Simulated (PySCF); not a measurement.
CH7BS (SMILES BC.S), singlet, geometry from GFN2-xTB. Base run: PySCF with HF/6-31+G*.

Input for PySCF:
```python
from pyscf import gto, scf, solvent

mol = gto.Mole()
mol.atom = '''
    B    -0.609581   -0.589663   -0.667836
    H    -0.423362   -1.753744   -0.557983
    H    -1.747945   -0.264174   -0.664155
    C     0.337353    0.177482   -1.718720
    H     0.230220    1.263498   -1.686187
    H     0.074307   -0.128476   -2.729543
    H     1.397794   -0.049508   -1.592601
    S     0.008106    0.092068    1.190570
    H     1.318470   -0.044893    0.967477
    H     0.044611    1.387636    0.865371
'''
mol.basis = '6-31+g*'
mol.charge = 0
mol.spin = 0
mol.verbose = 4
mol.build()

mf = scf.RHF(mol)
mf.kernel()
```

Variants of this job, named by their change:

```
change                                                          ΔE vs base (kcal/mol)  dipole (D)  HOMO-LUMO gap (eV)
--------------------------------------------------------------  ---------------------  ----------  ------------------
base                                                                            0.000        3.51               12.78
model = C-PCM; solvent = dichloromethane                                        -6.47        4.47               12.93
model = IEF-PCM; solvent = dichloromethane                                      -6.12        4.42               12.93
model = IEF-PCM; solvent = dichloromethane; lebedev_order = 41                  -6.14        4.42               12.93
model = IEF-PCM; solvent = n-hexane                                             -2.54        3.88               12.87
model = IEF-PCM; solvent = dichloromethane; r_probe = 0.5                       -2.94        4.07               12.96
model = COSMO; solvent = dichloromethane                                        -6.07        4.41               12.93
model = IEF-PCM; solvent = dichloromethane; vdw_scale = 1.0                    -10.33        4.73               12.82
model = IEF-PCM; solvent = tetrahydrofuran                                      -5.88        4.38               12.93
model = ddCOSMO; solvent = dichloromethane                                      -5.04        4.34               12.96
model = SS(V)PE; solvent = dichloromethane                                      -5.97        4.39               12.93
model = IEF-PCM; solvent = methanol                                             -7.07        4.57               12.93
```

The base is the gas phase, so ΔE is the electrostatic part of solvation at a fixed geometry, without cavity and dispersion terms.
